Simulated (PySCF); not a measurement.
## A small calculation by hand: dipole moment from atomic charges

CH5AlO2, SMILES [CH3][Al]([OH])[OH]. Atoms are numbered in the order given.

```xyz
9

Al     0.0472    -0.0049     0.0000
C     -1.8884    -0.0011     0.0000
H     -2.2674     1.0355     0.0000
H     -2.2971    -0.4970    -0.8947
H     -2.2971    -0.4970     0.8947
O      0.8719    -0.0003    -1.4933
H      1.8137     0.0163    -1.6664
O      0.8719    -0.0003     1.4933
H      1.8137     0.0163     1.6664
```

The structure is a stationary point at ωB97X-D3(BJ)/def2-SVP. The isomer is the one that the SMILES or the coordinates give; other isomers of the formula were not compared. One conformer was computed; it need not be the lowest.

Charges (e) from PBE/def2-TZVP (PySCF):

```
atom     IAO  Mulliken
----  ------  --------
Al1    1.221     0.581
C2    -0.827    -0.582
H3     0.166     0.137
H4     0.167     0.146
H5     0.167     0.146
O6    -0.807    -0.512
H7     0.360     0.298
O8    -0.807    -0.512
H9     0.360     0.298
```

The dipole moment of the full density is 1.59 D.

### Question
What dipole moment does each set of point charges give, and which comes closer to that of the density?

### Answer

μ = Σ q r, and 1 e Å = 4.8032 D.
IAO: Σ q r = (0.374, 0.013, 0.000) e Å, |μ| = 1.80 D.
Mulliken: Σ q r = (0.333, 0.005, 0.000) e Å, |μ| = 1.60 D.
Mulliken comes closer in size. Point charges leave out the atoms' own dipoles (lone pairs, polarised bonds); fits to the potential absorb them, partitions of the density don't.
